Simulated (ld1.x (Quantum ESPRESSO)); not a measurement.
**Pseudopotential generation for Hg: TM, PBEsol, scalar-relativistic.**

ld1.x (Quantum ESPRESSO) 7.5 was run on this input:

```
&input
   title='Hg', zed=80., rel=1, dft='PBESOL', iswitch=3,
   config='[Xe] 4f14 5d10 5f-2 6s0 6p0',
   nld=4, rlderiv=2.45, eminld=-12.0, emaxld=5.0, deld=0.04
 /
 &inputp
   pseudotype=2, tm=.true., lloc=-1, rcloc=1.05,
   nlcc=.false.,
   file_pseudopw='Hg.UPF', file_wfcaegen='ae.wfc', file_wfcncgen='nc.wfc', file_beta='beta', file_chi='chi'
 /
4
5S  1  0   2.00   0.00  1.35  1.35  0.0
5P  2  1   6.00   0.00  1.80  1.80  0.0
5D  3  2  10.00   0.00  2.25  2.25  0.0
5F  4  3  -2.00  -0.15  2.00  2.00  0.0
 &test
   configts(1)='5s2 5p6 5d10 6s0 6p0'
 /
```

Command:

```bash
ld1.x < Hg.in > Hg.out
```

The program printed (shortened: banner, matrices, multipoles, cross overlaps and the repeated all-electron block are left out):

```
Program LD1 v.7.5
     --------------------------- All-electron run ----------------------------

     Hg
     scalar relativistic calculation

     atomic number is 80.00
     dft =PBESOL   lsd =0 sic =0 latt =0  beta=0.20 tr2=1.0E-14
     Exchange-correlation= PBESOL
                           (   1   4  10   8   0   0   0)
     mesh =1279 r(mesh) =  98.78773 a.u. xmin = -7.00 dx = 0.01250
     1 Ry =  13.60569312 eV, c = 137.03599908

     n l     nl                  e(Ry)          e(Ha)          e(eV)
     1 0     1S 1( 2.00)     -6113.5011     -3056.7505    -83178.4194
     2 0     2S 1( 2.00)     -1084.6759      -542.3380    -14757.7676
     2 1     2P 1( 6.00)      -935.4903      -467.7452    -12727.9941
     3 0     3S 1( 2.00)      -258.4572      -129.2286     -3516.4893
     3 1     3P 1( 6.00)      -215.3666      -107.6833     -2930.2123
     4 0     4S 1( 2.00)       -57.9015       -28.9508      -787.7903
     4 1     4P 1( 6.00)       -43.7760       -21.8880      -595.6030
     3 2     3D 1(10.00)      -170.0553       -85.0277     -2313.7204
     5 0     5S 1( 2.00)       -10.1040        -5.0520      -137.4721
     5 1     5P 1( 6.00)        -6.3069        -3.1535       -85.8100
     4 2     4D 1(10.00)       -27.0305       -13.5153      -367.7688
     4 3     4F 1(14.00)        -8.4623        -4.2312      -115.1358
     5 2     5D 1(10.00)        -2.1175        -1.0588       -28.8102
     6 0     6S 1( 0.00)        -1.7168        -0.8584       -23.3585
     6 1     6P 1( 0.00)        -1.0831        -0.5416       -14.7365

     final scf error:  4.0E-16 reached in  27 iterations

     Etot =  -39232.511818 Ry,  -19616.255909 Ha, -533785.516241 eV

     Ekin =   44050.754741 Ry,   22025.377370 Ha,  599341.050836 eV
     Encl =  -97652.754671 Ry,  -48826.377335 Ha,-1328633.412663 eV
     Eh   =   15098.411335 Ry,    7549.205667 Ha,  205424.351265 eV
     Exc  =    -728.923223 Ry,    -364.461611 Ha,   -9917.505679 eV

     normalization and overlap integrals

     s(1S/1S) =  1.000000  <r> =   0.0166  <r2> =    0.0004  r(max) =   0.0102
     s(2S/2S) =  1.000000  <r> =   0.0699  <r2> =    0.0058  r(max) =   0.0589
     s(2P/2P) =  1.000000  <r> =   0.0633  <r2> =    0.0049  r(max) =   0.0488
     s(3S/3S) =  1.000000  <r> =   0.1807  <r2> =    0.0373  r(max) =   0.1662
     s(3P/3P) =  1.000000  <r> =   0.1822  <r2> =    0.0385  r(max) =   0.1662
     s(4S/4S) =  1.000000  <r> =   0.3993  <r2> =    0.1799  r(max) =   0.3746
     s(4P/4P) =  1.000000  <r> =   0.4256  <r2> =    0.2058  r(max) =   0.3938
     s(3D/3D) =  1.000000  <r> =   0.1651  <r2> =    0.0319  r(max) =   0.1361
     s(5S/5S) =  1.000000  <r> =   0.9015  <r2> =    0.9116  r(max) =   0.8232
     s(5P/5P) =  1.000000  <r> =   1.0392  <r2> =    1.2207  r(max) =   0.9328
     s(4D/4D) =  1.000000  <r> =   0.4490  <r2> =    0.2329  r(max) =   0.4037
     s(4F/4F) =  1.000000  <r> =   0.4826  <r2> =    0.2811  r(max) =   0.3653
     s(5D/5D) =  1.000000  <r> =   1.4409  <r2> =    2.4283  r(max) =   1.1537
     s(6S/6S) =  1.000000  <r> =   2.3637  <r2> =    6.2767  r(max) =   2.0761
     s(6P/6P) =  1.000000  <r> =   3.0333  <r2> =   10.3653  r(max) =   2.6326

     ------------------------ End of All-electron run ------------------------

     --------------------- Generating NC pseudopotential ---------------------

      Generating local potential from pseudized AE potential:
      Matching radius rcloc =   1.0500

      Local pseudo, rcloc= 1.044 Estimated cut-off energy=    22.63 Ry

      Wfc   5S  rcut= 1.340  Using Troullier-Martins method

      Wfc   5P  rcut= 1.809  Using Troullier-Martins method

      Wfc   5D  rcut= 2.266  Using Troullier-Martins method

      Wfc   5F  rcut= 2.000  Using Troullier-Martins method

     ------------------- End of pseudopotential generation -------------------

     Computing logarithmic derivative in   2.45774
     Message from routine run_pseudo:
     Warning: convergence not achieved

       Warning: n=2, l=0 expected 1 nodes, found 2
       Setting wfc to zero for this iteration
       (This warning will only be printed once per wavefunction)

     Computing logarithmic derivative in   2.45774
     Computing the partial wave expansion
     R is outside the sphere for l=    0 j= 0.00
     R is outside the sphere for l=    1 j= 0.00
     R is outside the sphere for l=    2 j= 0.00
     R is outside the sphere for l=    3 j= 0.00

     ---------------------- Testing the pseudopotential ----------------------

     Hg
     scalar relativistic calculation

     atomic number is 80.00   valence charge is 20.00
     dft =PBESOL   lsd =0 sic =0 latt =0  beta=0.20 tr2=1.0E-14
     mesh =1279 r(mesh) =  98.78773 xmin = -7.00 dx = 0.01250

     n l     nl             e AE (Ry)        e PS (Ry)    De AE-PS (Ry)
     1 0     5S   1( 2.00)      -10.10401      -10.10401       -0.00000
     2 1     5P   1( 6.00)       -6.30692       -6.30692       -0.00000
     3 2     5D   1(10.00)       -2.11751       -2.11751        0.00000
     2 0     6S   1( 0.00)       -1.71682       -1.71682        0.00000
     3 1     6P   1( 0.00)       -1.08311       -1.13709        0.05397  !

     eps = 2.2E-12  iter =201

     Etot =  -39232.511818 Ry,  -19616.255909 Ha, -533785.516241 eV
     Etotps =  -306.177919 Ry,    -153.088959 Ha,   -4165.762802 eV

     Ekin =      94.319569 Ry,      47.159784 Ha,    1283.283108 eV
     Encl =    -670.939608 Ry,    -335.469804 Ha,   -9128.598415 eV
     Ehrt =     235.019958 Ry,     117.509979 Ha,    3197.609427 eV
     Ecxc =     -26.079808 Ry,     -13.039904 Ha,    -354.833863 eV
     Epseu=      61.501971 Ry,      30.750985 Ha,     836.776941 eV

     ---------------------- End of pseudopotential test ----------------------
```

Note: ghost state, extra bound levels that the all-electron valence spectrum of the same l lacks: s at -126.0 eV. A true bound ghost makes a file unfit for plane-wave use.

Generation and configuration tests took about 6.3 s on one core of a shared server CPU.

Transferability test of the new file with ld1.x, input:

```
&input
   title='Hg', zed=80., rel=1, dft='PBESOL', iswitch=2,
   config='[Xe] 4f14 5d10 5f-2 6s0 6p0'
 /
 &test
   file_pseudo='Hg.UPF', nconf=8,
   configts(1)='5s2 5p6 5d10 6s0 6p0',
   configts(2)='5s2 5p6 5d10 6s2 6p0',
   configts(3)='5s2 5p6 5d10 6s1 6p0',
   configts(4)='5s2 5p6 5d9 6s0 6p0',
   configts(5)='5s2 5p6 5d10 6s1 6p1',
   configts(6)='5s2 5p6 5d8 6s0 6p0',
   configts(7)='5s2 5p5 5d10 6s2 6p0',
   configts(8)='5s2 5p6 5d9 6s2 6p0'
 /
```

```bash
ld1.x < Hg.test.in > Hg.test.out
```

Pseudopotential blocks of its output, shortened (energy terms left out; the distinct warnings before each block abridged to one line each):

```
     Warning: convergence not achieved
     Warning: n=2, l=0 expected 1 nodes, found 2
     ---------------------- Testing the pseudopotential ----------------------

     n l     nl             e AE (Ry)        e PS (Ry)    De AE-PS (Ry)
     1 0     5S   1( 2.00)      -10.10401      -10.10401       -0.00000
     2 1     5P   1( 6.00)       -6.30692       -6.30692       -0.00000
     3 2     5D   1(10.00)       -2.11751       -2.11751        0.00000
     2 0     6S   1( 0.00)       -1.71682       -1.71682        0.00000
     3 1     6P   1( 0.00)       -1.08311       -1.13709        0.05397  !

     eps = 4.3E-12  iter =201

     Etot =  -39232.511818 Ry,  -19616.255909 Ha, -533785.516241 eV
     Etotps =  -306.177919 Ry,    -153.088959 Ha,   -4165.762802 eV

     ---------------------- End of pseudopotential test ----------------------

          BEWARE! Errors in PS-KS equations
     Warning: n=1, l=0 expected 0 nodes, found 1
     Warning: n=2, l=1 expected 0 nodes, found 1
     Warning: n=3, l=1 expected 1 nodes, found 3
     ---------------------- Testing the pseudopotential ----------------------

     n l     nl             e AE (Ry)        e PS (Ry)    De AE-PS (Ry)
     1 0     5S   1( 2.00)       -8.69098      -10.12100        1.43001  !
     2 1     5P   1( 6.00)       -4.89005       -0.02688       -4.86317  !
     3 2     5D   1(10.00)       -0.72611       -0.01070       -0.71541  !
     2 0     6S   1( 2.00)       -0.50464       -0.04542       -0.45922  !
     3 1     6P   1( 0.00)       -0.07281       -0.07281        0.00000

     eps = 1.5E-15  iter = 34

     Etot =  -39234.697965 Ry,  -19617.348983 Ha, -533815.260291 eV
     Etotps =   -20.601079 Ry,     -10.300540 Ha,    -280.291960 eV
     dEtot_ae =      -2.186147 Ry
     dEtot_ps =     285.576840 Ry,   Delta E=    -287.762987 Ry

     ---------------------- End of pseudopotential test ----------------------

          BEWARE! Errors in PS-KS equations
     ---------------------- Testing the pseudopotential ----------------------

     n l     nl             e AE (Ry)        e PS (Ry)    De AE-PS (Ry)
     1 0     5S   1( 2.00)       -9.35901      -10.10401        0.74501  !
     2 1     5P   1( 6.00)       -5.56044       -6.30692        0.74648  !
     3 2     5D   1(10.00)       -1.38732       -2.11751        0.73019  !
     2 0     6S   1( 1.00)       -1.08493       -1.08493        0.00000
     3 1     6P   1( 0.00)       -0.54270       -0.44379       -0.09891  !

     eps = 3.8E-15  iter =196

     Etot =  -39233.908605 Ry,  -19616.954302 Ha, -533804.520493 eV
     Etotps =  -307.262848 Ry,    -153.631424 Ha,   -4180.524016 eV
     dEtot_ae =      -1.396787 Ry
     dEtot_ps =      -1.084929 Ry,   Delta E=      -0.311858 Ry

     ---------------------- End of pseudopotential test ----------------------

          ---------------------- Testing the pseudopotential ----------------------

     n l     nl             e AE (Ry)        e PS (Ry)    De AE-PS (Ry)
     1 0     5S   1( 2.00)      -11.20805      -11.20380       -0.00425
     2 1     5P   1( 6.00)       -7.39191       -7.38975       -0.00216
     3 2     5D   1( 9.00)       -3.12409       -3.12271       -0.00138
     2 0     6S   1( 0.00)       -2.50885       -2.50885        0.00000
     3 1     6P   1( 0.00)       -1.76025       -1.85117        0.09092  !

     eps = 4.8E-15  iter =108

     Etot =  -39229.898640 Ry,  -19614.949320 Ha, -533749.962143 eV
     Etotps =  -303.564648 Ry,    -151.782324 Ha,   -4130.207441 eV
     dEtot_ae =       2.613178 Ry
     dEtot_ps =       2.613271 Ry,   Delta E=      -0.000093 Ry

     ---------------------- End of pseudopotential test ----------------------

          BEWARE! Errors in PS-KS equations
     ---------------------- Testing the pseudopotential ----------------------

     n l     nl             e AE (Ry)        e PS (Ry)    De AE-PS (Ry)
     1 0     5S   1( 2.00)       -8.85660       -9.45179        0.59519  !
     2 1     5P   1( 6.00)       -5.05675       -0.17557       -4.88118  !
     3 2     5D   1(10.00)       -0.88497       -0.01087       -0.87410  !
     2 0     6S   1( 1.00)       -0.62041       -0.09294       -0.52747  !
     3 1     6P   1( 1.00)       -0.15185       -0.00089       -0.15097  !

     eps = 7.0E-16  iter = 28

     Etot =  -39234.247574 Ry,  -19617.123787 Ha, -533809.132398 eV
     Etotps =   -20.159549 Ry,     -10.079775 Ha,    -274.284639 eV
     dEtot_ae =      -1.735756 Ry
     dEtot_ps =     286.018370 Ry,   Delta E=    -287.754125 Ry

     ---------------------- End of pseudopotential test ----------------------

          Warning: convergence not achieved
     ---------------------- Testing the pseudopotential ----------------------

     n l     nl             e AE (Ry)        e PS (Ry)    De AE-PS (Ry)
     1 0     5S   1( 2.00)      -12.40199      -12.39017       -0.01183  !
     2 1     5P   1( 6.00)       -8.56099       -8.55428       -0.00671  !
     3 2     5D   1( 8.00)       -4.20787       -4.20308       -0.00479
     2 0     6S   1( 0.00)       -3.36005       -3.36005        0.00000
     3 1     6P   1( 0.00)       -2.50428       -2.64576        0.14148  !

     eps = 9.6E-13  iter =201

     Etot =  -39226.239641 Ry,  -19613.119821 Ha, -533700.178931 eV
     Etotps =  -299.907475 Ry,    -149.953737 Ha,   -4080.449064 eV
     dEtot_ae =       6.272177 Ry
     dEtot_ps =       6.270444 Ry,   Delta E=       0.001732 Ry

     ---------------------- End of pseudopotential test ----------------------

          BEWARE! Errors in PS-KS equations
     ---------------------- Testing the pseudopotential ----------------------

     n l     nl             e AE (Ry)        e PS (Ry)    De AE-PS (Ry)
     1 0     5S   1( 2.00)       -9.75964      -10.17533        0.41569  !
     2 1     5P   1( 5.00)       -5.92126       -7.96963        2.04837  !
     3 2     5D   1(10.00)       -1.64692       -1.99711        0.35019  !
     2 0     6S   1( 2.00)       -1.18755       -1.18755        0.00000
     3 1     6P   1( 0.00)       -0.59818       -0.59818        0.00000

     eps = 1.2E-15  iter = 35

     Etot =  -39229.310649 Ry,  -19614.655324 Ha, -533741.962112 eV
     Etotps =   -82.544970 Ry,     -41.272485 Ha,   -1123.081536 eV
     dEtot_ae =       3.201169 Ry
     dEtot_ps =     223.632948 Ry,   Delta E=    -220.431779 Ry

     ---------------------- End of pseudopotential test ----------------------

          BEWARE! Errors in PS-KS equations
     ---------------------- Testing the pseudopotential ----------------------

     n l     nl             e AE (Ry)        e PS (Ry)    De AE-PS (Ry)
     1 0     5S   1( 2.00)       -9.62160      -11.95109        2.32949  !
     2 1     5P   1( 6.00)       -5.80660       -0.90667       -4.89993  !
     3 2     5D   1( 9.00)       -1.57893       -0.20592       -1.37301  !
     2 0     6S   1( 2.00)       -1.17451       -0.35235       -0.82216  !
     3 1     6P   1( 0.00)       -0.59453       -0.59453        0.00000

     eps = 4.5E-15  iter = 37

     Etot =  -39233.555729 Ry,  -19616.777864 Ha, -533799.719370 eV
     Etotps =   -31.900160 Ry,     -15.950080 Ha,    -434.023792 eV
     dEtot_ae =      -1.043911 Ry
     dEtot_ps =     274.277758 Ry,   Delta E=    -275.321669 Ry

     ---------------------- End of pseudopotential test ----------------------
```
